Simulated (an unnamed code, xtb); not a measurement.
One start relaxed at several levels (xtb for GFN2-xTB, else the unnamed code in def2-TZVP; the unnamed code runs restricted): C3H10Si (intended: SMILES CC[SiH2]C), force-field geometry of the drawing.

```xyz
14

C     -0.7983     0.8148    -1.3738
C     -0.0542     1.2234    -0.1091
Si     1.0245    -0.1725     0.5259
C     -0.0338    -1.6184     1.0524
H     -1.4044     1.6706    -1.7387
H     -1.4809    -0.0358    -1.1650
H     -0.0794     0.5253    -2.1698
H      0.5912     2.1000    -0.3271
H     -0.7835     1.5033     0.6799
H      1.9529    -0.6001    -0.5310
H      1.7935     0.3052     1.6842
H     -0.7631    -1.2828     1.8180
H      0.6132    -2.4112     1.4803
H     -0.5775    -2.0218     0.1740
```
Charge 0, spin multiplicity 1.

Bonds are judged by distance (1.2 times the sum of covalent radii, 1.32 for bridging hydrogen, 1.5 where pieces are held stiffly; atoms across a flat four-ring of two O, N, S or halogen bridges, and doubly bridged s-block atoms, are not joined).

| level | first stationary point | lowering from it (kcal/mol) | final structure | point group | C–C bonds (Å) | C–Si bonds (Å) | C–H bonds (Å) | lowest mode (cm⁻¹) | rough cost (core-s, shared machine) |
|---|---|---|---|---|---|---|---|---|---|
| GFN2-xTB | minimum | 0.0 | same bonds | C1 | 1.525 | 1.899 to 1.906 | 1.086 to 1.092 | 61 | - |
| PBE | minimum | 0.0 | same bonds | C1 | 1.536 | 1.885 to 1.892 | 1.100 to 1.103 | 78 | 400 |
| PBE0 | minimum | 0.0 | same bonds | C1 | 1.526 | 1.874 to 1.880 | 1.093 to 1.096 | 80 | 500 |

GFN2-xTB: Another start of this set ends 0.23 kcal/mol lower at this level (same bonds; that end against this one: another conformation, C–C–Si–C torsions 180° against 61°; Cs).
